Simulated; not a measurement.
**Competing steps**

Reactants: CH₇NSi ([CH3][SiH2][NH2]) + AsH₃ (brackets give SMILES or just the links). Saddle points were found for several chosen steps; others may exist. Gas-phase electronic energies, without zero-point energy, by CCSD(T) at an estimated basis limit (MP2 extrapolated from triple and quadruple zeta, plus CCSD(T) − MP2 in triple zeta); the program, def2-TZVPP and QZVPP, frozen cores, on PBE0-D4/def2-TZVP structures. Extrapolation: Hartree–Fock as exp(−7.88 √X), correlation as X^−2.97. No counterpoise correction.

Question: Rank the steps by the energy of their saddle points, lowest first, and give each saddle's height above the lowest. (Judge from chemistry; the value comes from the calculation.)
A. four-centre ligand exchange, to CH₇AsSi ([CH3][SiH2][AsH2]) + NH₃ (breaks or loosens As–H, N–Si; forms As–Si, H–N)
B. four-centre ligand exchange, to SiAsNH₆ ([NH2][SiH2][AsH2]) + CH₄ (breaks or loosens As–H, C–Si; forms As–Si, C–H)

Answer: Computed: A (0.0 kJ/mol), B (114.3 kJ/mol). Heights count from the lowest.

The lowest of these saddles lies at 133.4 kJ/mol relative to the separated reactants.

Question: Does the lowest of these saddles lead to the lowest end structure (the products still in contact)? (Judge from chemistry; the calculation decides.)

Answer: Computed: No: the step over a higher saddle ends lower. Relative to the separated reactants, the ends lie at 3.3 (CH₇AsSi ([CH3][SiH2][AsH2]) + NH₃); -40.1 (SiAsNH₆ ([NH2][SiH2][AsH2]) + CH₄) kJ/mol.

No T1 diagnostic of these runs exceeds 0.012. The filled d shells of As are correlated in sets not built for that, so values that involve them are less sure.

For scale, one of the runs: CCSD(T)/def2-TZVPP, 292 basis functions, launched by `dft run in.yaml --threads 8 --pin off --events-out ev --progress --plain --max-ram 19148MiB`. The run took 4.4 min on 8 CPU threads of an Arm Neoverse V1 (shared host), with 8.8 GiB of host memory at its peak.
